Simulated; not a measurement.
A short molecular-dynamics run on (Et2In-mu-NHMe)2 (C10H28In2N2).

```yaml
crystal:
  periodic: [false, false, false]
  atoms:
    - {symbol: In, position_ang: [-1.069291, -0.916458, -1.121267]}
    - {symbol: C, position_ang: [-1.188182, -3.081670, -0.734338]}
    - {symbol: C, position_ang: [-0.335088, -3.520739, 0.459141]}
    - {symbol: C, position_ang: [-1.864636, 0.501784, -2.602059]}
    - {symbol: C, position_ang: [-1.539564, 0.174377, -4.062521]}
    - {symbol: N, position_ang: [-1.357280, 0.074181, 0.905823]}
    - {symbol: C, position_ang: [-2.344981, 1.157451, 0.986600]}
    - {symbol: In, position_ang: [0.828605, 0.643816, 1.156051]}
    - {symbol: C, position_ang: [1.643457, -0.716051, 2.689247]}
    - {symbol: C, position_ang: [0.664285, -1.036018, 3.822758]}
    - {symbol: C, position_ang: [0.929821, 2.804875, 0.751530]}
    - {symbol: C, position_ang: [2.344512, 3.373176, 0.604800]}
    - {symbol: N, position_ang: [1.127648, -0.374310, -0.855715]}
    - {symbol: C, position_ang: [1.755225, 0.411689, -1.924597]}
    - {symbol: H, position_ang: [-0.882813, -3.615060, -1.659157]}
    - {symbol: H, position_ang: [-2.257599, -3.334567, -0.573150]}
    - {symbol: H, position_ang: [-0.412485, -4.612947, 0.659357]}
    - {symbol: H, position_ang: [0.744363, -3.305784, 0.306831]}
    - {symbol: H, position_ang: [-0.626055, -3.007301, 1.400625]}
    - {symbol: H, position_ang: [-2.962418, 0.564711, -2.445303]}
    - {symbol: H, position_ang: [-1.457429, 1.496643, -2.318842]}
    - {symbol: H, position_ang: [-1.951599, 0.931483, -4.767099]}
    - {symbol: H, position_ang: [-0.445432, 0.131675, -4.247485]}
    - {symbol: H, position_ang: [-1.953845, -0.808168, -4.372117]}
    - {symbol: H, position_ang: [-1.595653, -0.645922, 1.602271]}
    - {symbol: H, position_ang: [-2.369768, 1.649881, 1.985798]}
    - {symbol: H, position_ang: [-2.100900, 1.948060, 0.247562]}
    - {symbol: H, position_ang: [-3.382410, 0.818303, 0.762003]}
    - {symbol: H, position_ang: [1.947210, -1.643939, 2.158447]}
    - {symbol: H, position_ang: [2.576038, -0.266000, 3.089829]}
    - {symbol: H, position_ang: [-0.268986, -1.512211, 3.450740]}
    - {symbol: H, position_ang: [1.096662, -1.738381, 4.570316]}
    - {symbol: H, position_ang: [0.356375, -0.126239, 4.381070]}
    - {symbol: H, position_ang: [0.378102, 3.322420, 1.564925]}
    - {symbol: H, position_ang: [0.337362, 2.972267, -0.174089]}
    - {symbol: H, position_ang: [2.342127, 4.465950, 0.391797]}
    - {symbol: H, position_ang: [2.949490, 3.229110, 1.524760]}
    - {symbol: H, position_ang: [2.904745, 2.890139, -0.223540]}
    - {symbol: H, position_ang: [1.671783, -1.236491, -0.711308]}
    - {symbol: H, position_ang: [1.783836, -0.124755, -2.900881]}
    - {symbol: H, position_ang: [2.801344, 0.713329, -1.687212]}
    - {symbol: H, position_ang: [1.183415, 1.347699, -2.091560]}
basis:
  gaussian: {orbitals: def2-SVP}
hamiltonian: {xc: {name: r2SCAN}}
md: {timestep: 1 fs, n_steps: 25, ensemble: nve, temperature: 1000, initial_velocities: maxwell_boltzmann, seed: 265}
scf: {omitted_lower_state_checks: [starts]}
```

```sh
$ dft run in.yaml --threads 2 --pin off --events-out ev --progress --plain --max-ram 22528MiB --backend cuda --devices 0, --max-vram 18GiB
```

```csv
step,time (fs),potential energy (eV),kinetic (eV),T (K),conserved (eV)
0,0.0,-24140.7463,5.1704,1000,-24135.5759
1,1.0,-24140.2116,4.6761,904,-24135.5356
2,2.0,-24139.1645,3.6957,715,-24135.4688
3,3.0,-24138.5696,3.1122,602,-24135.4574
4,4.0,-24138.6139,3.1142,602,-24135.4997
5,5.0,-24138.6984,3.1721,614,-24135.5263
6,6.0,-24138.3910,2.8684,555,-24135.5226
7,7.0,-24137.7840,2.2998,445,-24135.4842
8,8.0,-24137.4889,2.0340,393,-24135.4549
9,9.0,-24137.9612,2.4827,480,-24135.4785
10,10.0,-24138.8169,3.2767,634,-24135.5401
11,11.0,-24139.1565,3.6028,697,-24135.5537
12,12.0,-24138.7312,3.2182,622,-24135.5130
13,13.0,-24138.1327,2.6662,516,-24135.4666
14,14.0,-24138.0185,2.5395,491,-24135.4790
15,15.0,-24138.2321,2.7121,525,-24135.5200
16,16.0,-24138.1946,2.6714,517,-24135.5232
17,17.0,-24137.8525,2.3589,456,-24135.4936
18,18.0,-24137.5965,2.1014,406,-24135.4951
19,19.0,-24137.4957,2.0083,388,-24135.4874
20,20.0,-24137.6928,2.2189,429,-24135.4739
21,21.0,-24138.2898,2.7668,535,-24135.5230
22,22.0,-24138.6265,3.0807,596,-24135.5457
23,23.0,-24138.3479,2.8370,549,-24135.5110
24,24.0,-24137.9271,2.4504,474,-24135.4766
25,25.0,-24137.8399,2.3454,454,-24135.4946
```

Velocities are drawn at the set temperature; a run this short doesn't reach equilibrium.

In the def2 sets In takes a core potential; there is no spin–orbit coupling.

Frames (Å, forces in eV/Å):

```xyz
42
time=0.0 fs
In   -1.069   -0.916   -1.121    0.107    0.078    0.111
C    -1.188   -3.082   -0.734   -0.086   -0.016   -0.103
C    -0.335   -3.521    0.459    0.091   -0.053    0.112
C    -1.865    0.502   -2.602   -0.052    0.059    0.090
C    -1.540    0.174   -4.063    0.024   -0.023   -0.165
N    -1.357    0.074    0.906    0.044   -0.125    0.054
C    -2.345    1.157    0.987   -0.111    0.132    0.002
In    0.829    0.644    1.156   -0.097   -0.071   -0.114
C     1.643   -0.716    2.689    0.106   -0.006   -0.051
C     0.664   -1.036    3.823   -0.101   -0.039    0.124
C     0.930    2.805    0.752   -0.117    0.004    0.006
C     2.345    3.373    0.605    0.149    0.080   -0.017
N     1.128   -0.374   -0.856    0.008   -0.121    0.083
C     1.755    0.412   -1.925    0.071    0.088   -0.120
H    -0.883   -3.615   -1.659   -0.057    0.081    0.197
H    -2.258   -3.335   -0.573    0.218    0.027   -0.020
H    -0.412   -4.613    0.659    0.011    0.231   -0.047
H     0.744   -3.306    0.307   -0.233   -0.046    0.015
H    -0.626   -3.007    1.401    0.047   -0.099   -0.205
H    -2.962    0.565   -2.445    0.208   -0.001   -0.056
H    -1.457    1.497   -2.319   -0.084   -0.182   -0.079
H    -1.952    0.931   -4.767    0.085   -0.160    0.160
H    -0.445    0.132   -4.247   -0.239    0.012    0.049
H    -1.954   -0.808   -4.372    0.084    0.212    0.079
H    -1.596   -0.646    1.602    0.035    0.193   -0.170
H    -2.370    1.650    1.986    0.012   -0.118   -0.208
H    -2.101    1.948    0.248   -0.035   -0.180    0.151
H    -3.382    0.818    0.762    0.227    0.058    0.051
H     1.947   -1.644    2.158   -0.055    0.176    0.130
H     2.576   -0.266    3.090   -0.192   -0.110   -0.060
H    -0.269   -1.512    3.451    0.219    0.112    0.076
H     1.097   -1.738    4.570   -0.085    0.152   -0.164
H     0.356   -0.126    4.381    0.077   -0.198   -0.131
H     0.378    3.322    1.565    0.119   -0.076   -0.161
H     0.337    2.972   -0.174    0.126   -0.008    0.174
H     2.342    4.466    0.392   -0.008   -0.236    0.047
H     2.949    3.229    1.525   -0.142    0.027   -0.193
H     2.905    2.890   -0.224   -0.130    0.102    0.180
H     1.672   -1.236   -0.711   -0.117    0.223   -0.058
H     1.784   -0.125   -2.901   -0.005    0.100    0.220
H     2.801    0.713   -1.687   -0.225   -0.080   -0.041
H     1.183    1.348   -2.092    0.105   -0.199    0.049
42
time=6.0 fs
In   -1.087   -0.936   -1.137    0.644    1.730    0.303
C    -1.192   -2.953   -0.734    0.650   -2.326   -0.533
C    -0.375   -3.515    0.432    0.549   -1.453   -1.316
C    -1.890    0.451   -2.602   -1.085   -0.808    1.512
C    -1.541    0.106   -4.031   -0.491    1.986   -1.761
N    -1.352    0.035    0.916   -0.366    0.556    0.119
C    -2.357    1.155    1.003    1.649    0.544   -0.163
In    0.832    0.653    1.180    0.150   -0.264   -0.430
C     1.694   -0.814    2.684    1.053    3.246    1.684
C     0.634   -0.988    3.816   -0.263   -0.051   -2.261
C     0.943    2.824    0.745    0.802   -0.259    1.819
C     2.358    3.369    0.576    0.650    0.927    0.012
N     1.186   -0.335   -0.884   -2.413    0.348    1.600
C     1.801    0.430   -1.888    1.751    1.559   -0.160
H    -0.767   -3.488   -1.656   -0.774    0.571    0.792
H    -2.222   -3.288   -0.614   -0.589   -0.068   -0.272
H    -0.338   -4.659    0.325   -0.483    1.157    0.753
H     0.664   -3.294    0.172    0.517    0.441    0.698
H    -0.661   -3.180    1.439    0.124   -0.098    0.023
H    -3.015    0.551   -2.364    1.236   -0.428   -0.707
H    -1.520    1.417   -2.249    0.418    0.392   -0.374
H    -2.139    0.853   -4.609    0.125   -0.305   -0.357
H    -0.506    0.400   -4.371   -0.485   -0.672    0.696
H    -1.844   -0.855   -4.503    0.282    0.030    0.794
H    -1.505   -0.725    1.611   -0.434    0.775   -0.360
H    -2.224    1.843    1.871   -0.713   -1.038    0.642
H    -2.106    1.969    0.306    0.471   -0.429   -0.948
H    -3.381    0.920    0.699   -0.375   -0.373    0.636
H     1.931   -1.674    2.065    0.091   -0.673    0.269
H     2.647   -0.318    3.155   -1.154   -1.039   -1.147
H    -0.208   -1.284    3.107    0.034   -0.731    2.012
H     0.985   -1.597    4.660   -0.410   -0.984   -0.302
H     0.272   -0.092    4.344    0.298    0.566   -0.514
H     0.471    3.312    1.663   -0.120   -0.159   -1.464
H     0.559    3.034   -0.260   -1.205    0.055    0.341
H     2.286    4.460    0.438   -0.106    0.256   -0.397
H     3.158    3.370    1.364   -0.671   -0.983   -0.179
H     2.726    2.968   -0.380    0.615    0.040    0.151
H     1.782   -1.083   -0.635    0.816   -1.440    0.238
H     1.910   -0.151   -2.807    0.108    0.254   -0.696
H     2.822    0.822   -1.580   -0.318   -0.620   -0.327
H     1.307    1.402   -2.049   -0.577   -0.231   -0.428
42
time=12.0 fs
In   -1.104   -0.950   -1.152    1.107    2.961    0.792
C    -1.194   -2.881   -0.729   -2.077   -2.827    1.059
C    -0.398   -3.527    0.375    1.830    1.618    0.380
C    -1.908    0.383   -2.572   -1.170    0.958    0.227
C    -1.563    0.089   -4.036   -1.554    0.825    0.097
N    -1.355    0.016    0.923   -0.227    1.525   -0.494
C    -2.329    1.165    1.007    0.528   -0.309   -1.094
In    0.836    0.662    1.203    0.274   -0.610   -0.515
C     1.745   -0.850    2.703   -2.907   -0.897   -1.692
C     0.609   -0.939    3.765    1.004   -0.277    0.151
C     0.981    2.830    0.763    0.443   -0.863   -1.134
C     2.383    3.390    0.537   -0.841    1.474   -1.587
N     1.205   -0.306   -0.873    1.159   -2.650    1.888
C     1.879    0.480   -1.866   -0.237   -0.115   -1.482
H    -0.800   -3.314   -1.616    0.436   -0.774   -1.408
H    -2.278   -3.241   -0.741    0.931    0.366    0.162
H    -0.394   -4.572    0.214    0.163   -1.737   -0.024
H     0.686   -3.169    0.250   -1.053   -0.549    0.413
H    -0.661   -3.374    1.440   -0.263    0.363   -0.298
H    -3.073    0.444   -2.415    1.949   -0.088   -0.230
H    -1.488    1.402   -2.304   -0.567   -0.720   -0.233
H    -2.291    0.703   -4.585    0.057   -0.082   -0.646
H    -0.605    0.482   -4.316    1.046    0.084   -0.131
H    -1.674   -0.933   -4.411    0.031   -0.308    0.243
H    -1.565   -0.684    1.610   -0.371   -0.642    0.652
H    -2.272    1.750    1.945    0.087   -0.113   -0.024
H    -2.008    1.828    0.156   -0.507   -0.062    0.698
H    -3.424    0.923    0.833    0.921   -0.175    0.120
H     1.909   -1.821    2.102   -0.341    1.134    0.941
H     2.672   -0.516    3.040    2.020    0.777    0.954
H    -0.256   -1.311    3.254   -1.067   -0.385   -0.456
H     0.741   -1.674    4.610    0.306    0.647   -0.342
H     0.300    0.057    4.154    0.363   -0.376    0.149
H     0.441    3.350    1.519   -0.566    0.759    1.146
H     0.454    3.087   -0.194   -0.090   -0.559    0.551
H     2.215    4.503    0.391    0.666   -0.674    0.334
H     3.209    3.230    1.219    0.121   -0.235    0.726
H     2.714    3.064   -0.470    0.206   -0.083    0.294
H     1.948   -1.097   -0.552   -2.370    1.910   -1.014
H     2.059   -0.069   -2.845   -0.225    0.340    0.607
H     2.863    0.801   -1.538    0.617    0.449    0.166
H     1.278    1.377   -2.121    0.169   -0.079    0.055
42
time=18.0 fs
In   -1.116   -0.955   -1.165    1.737    2.489    1.535
C    -1.225   -2.890   -0.719    1.745   -2.133   -2.681
C    -0.388   -3.531    0.326   -1.485   -3.145    1.044
C    -1.924    0.327   -2.548   -0.330    0.620   -2.159
C    -1.612    0.094   -4.047    1.152   -1.200    0.112
N    -1.364    0.019    0.930    0.322   -0.360    0.482
C    -2.280    1.164    0.995    0.103   -1.268    1.004
In    0.840    0.669    1.224    0.450   -0.907   -0.494
C     1.750   -0.874    2.703    0.927    1.638    0.137
C     0.592   -0.903    3.702   -1.102   -0.709    0.260
C     1.022    2.823    0.778   -1.958    1.300    0.955
C     2.398    3.435    0.471    0.215   -2.043    0.580
N     1.219   -0.301   -0.834   -1.991    3.228   -1.726
C     1.957    0.536   -1.868    0.080   -0.322    1.709
H    -0.816   -3.256   -1.770   -0.592    0.167    1.612
H    -2.246   -3.161   -0.809   -1.453   -0.784    0.452
H    -0.405   -4.696    0.160    0.583    1.785    0.290
H     0.598   -3.150    0.417    1.531    0.285   -0.389
H    -0.751   -3.460    1.370   -0.434    0.339   -0.168
H    -3.005    0.330   -2.457   -0.639    0.139    0.442
H    -1.554    1.320   -2.381   -0.052    1.108    0.704
H    -2.399    0.498   -4.744    0.757   -0.180    0.416
H    -0.575    0.516   -4.249   -1.122   -0.211   -0.243
H    -1.482   -1.019   -4.214   -0.368    0.874   -0.403
H    -1.690   -0.665    1.642    0.521    0.225   -0.511
H    -2.295    1.618    2.008    0.669    0.851   -0.438
H    -2.024    1.738    0.118   -0.286    1.314   -0.043
H    -3.318    0.841    0.973   -0.766   -0.266   -0.786
H     1.830   -1.841    2.284    0.189   -1.475   -1.172
H     2.894   -0.649    3.045   -2.854   -0.079   -0.133
H    -0.429   -1.372    3.393    1.333    1.229   -0.942
H     0.620   -1.627    4.526    1.151    0.319    0.956
H     0.416    0.134    4.018   -0.421   -0.188    0.770
H     0.379    3.487    1.506    1.560   -1.123   -0.301
H     0.281    2.982   -0.031    0.468   -0.351   -0.710
H     2.321    4.501    0.419    0.322    1.144    0.364
H     3.175    3.027    1.195   -0.668    1.002   -0.428
H     2.786    3.121   -0.506   -0.151   -0.192   -0.271
H     1.810   -1.017   -0.597    1.949   -2.834    0.753
H     2.163    0.047   -2.812    0.111   -0.937   -0.512
H     2.991    0.874   -1.480   -1.448    0.027   -0.430
H     1.290    1.347   -2.181    0.246    0.622    0.362
42
time=25.0 fs
In   -1.125   -0.953   -1.174    1.719    1.307    1.732
C    -1.249   -2.973   -0.770   -1.596   -0.454    1.217
C    -0.393   -3.588    0.310    0.740    2.042    0.866
C    -1.946    0.307   -2.585   -4.188    2.594    0.417
C    -1.644    0.064   -4.048    1.154   -0.525    0.680
N    -1.356    0.023    0.938    1.559   -0.908   -0.348
C    -2.235    1.134    0.995   -2.299    1.540    0.491
In    0.848    0.674    1.247    1.060   -1.142   -0.568
C     1.738   -0.893    2.677   -3.399   -1.290   -1.964
C     0.564   -0.876    3.657    1.369    0.639    1.891
C     1.022    2.841    0.799    0.788   -0.684   -1.875
C     2.407    3.454    0.397   -0.212    0.286    0.891
N     1.225   -0.269   -0.815   -0.327    1.571   -1.169
C     2.026    0.577   -1.842   -2.742   -1.808   -0.213
H    -0.933   -3.293   -1.706    0.577   -1.324   -2.369
H    -2.363   -3.250   -0.694    1.399    0.143    0.042
H    -0.212   -4.616    0.149    0.036   -1.795   -0.109
H     0.665   -3.145    0.470   -1.514   -0.210   -0.327
H    -0.971   -3.439    1.230    0.417   -0.285    0.561
H    -3.200    0.222   -2.351    3.138    0.162   -0.664
H    -1.741    1.398   -2.272   -0.266   -1.253   -0.469
H    -2.346    0.263   -4.834   -1.095    0.604   -0.335
H    -0.722    0.575   -4.303    0.486    0.412   -0.238
H    -1.383   -0.975   -4.160    0.102   -0.980   -0.416
H    -1.705   -0.686    1.617    0.458    0.513   -0.556
H    -2.114    1.750    1.942   -0.496   -0.577   -0.399
H    -2.169    1.948    0.212    0.476   -1.038    0.084
H    -3.301    0.730    0.896    0.675    0.924    0.382
H     1.772   -1.968    2.255    0.223    1.493    0.162
H     2.625   -0.699    3.172    2.352    0.708    0.979
H    -0.372   -1.129    3.170   -0.451   -0.648    0.310
H     0.839   -1.399    4.622   -0.816   -0.546   -0.834
H     0.417    0.129    4.102   -0.127    0.268   -0.385
H     0.668    3.425    1.603   -1.110    0.813    1.192
H     0.283    2.754   -0.032    0.166    0.873    0.239
H     2.563    4.589    0.571   -0.839   -1.316   -0.671
H     3.071    3.058    1.161    0.857   -0.255    0.087
H     2.799    3.146   -0.590   -0.181    0.187    0.179
H     1.726   -1.126   -0.633    0.521   -0.452    0.027
H     2.274   -0.028   -2.769   -0.205    0.632    0.749
H     2.898    1.031   -1.459    1.761    0.238    0.915
H     1.418    1.463   -2.121   -0.167   -0.462   -0.185
```

Hardware: 2 threads of AMD EPYC 7R13 on a shared host and a share (18 GiB) of an NVIDIA H100 80GB HBM3. Wall time 2.7 min, peak host memory 1.1 GiB.
